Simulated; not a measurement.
1s eigenvalue (eV) across the periodic table, neutral atoms in their NIST ground configurations, period by period with the f blocks last; some elements are not shown. Calculated with a radial shooting solver on a logarithmic mesh with Libxc functionals: Dirac Kohn-Sham, PBE, spin-unpolarised, spherical densities, finite nucleus; open shells are shared between the two j in proportion to 2j + 1; Fermi nuclear charge, rms radius of each element as measured or else 0.836 A^(1/3) + 0.57 fm.

He -15.764
Li -51.854  Be -106.21  B -180.59  C -273.38  N -384.71  O -514.68  F -663.35  Ne -830.77
Mg -1259.6  Al -1511.0  Si -1785.8  P -2084.0  S -2405.7  Cl -2751.0  Ar -3120.0
K -3521.8  Ca -3948.8  Sc -4396.6  Ti -4868.0  V -5363.7  Cr -5879.8  Mn -6428.2  Fe -6997.4  Co -7591.3  Ni -8210.1  Cu -8848.8  Zn -9523.1  Ga -10227  Ge -10958  As -11716  Se -12501  Br -13313  Kr -14153
Rb -15028  Sr -15931  Zr -17817  Nb -18799  Mo -19812  Tc -20858  Ru -21925  Rh -23025  Pd -24152  Ag -25314  Cd -26508  In -27735  Sn -28993  Sb -30283  Te -31604  I -32958  Xe -34344
Cs -35768  Ba -37226  Lu -63144  Hf -65178  Ta -67254  W -69372  Re -71532  Os -73735  Ir -75983  Pt -78272  Au -80610  Hg -82996  Tl -85433  Pb -87917  Bi -90451  Po -93035  At -95671  Rn -98355
Fr -101100  Ra -103900  Lr -153250  Rf -157120  Db -161080  Sg -165120  Bh -169250  Hs -173470
La -38716  Ce -40231  Pr -41775  Nd -43357  Pm -44975  Sm -46626  Eu -48313  Gd -50042  Tb -51795  Dy -53591  Ho -55424  Er -57294  Tm -59203  Yb -61150
Ac -106760  Th -109660  Pa -112630  U -115650  Np -118740  Pu -121870  Am -125080  Cm -128360  Bk -131700  Cf -135110  Es -138590  Fm -142140  Md -145760  No -149470

Cost: 105 timed runs behind this took 0.04 to 4.6 s of wall time each (median 0.18 s), on one thread (processor not recorded).
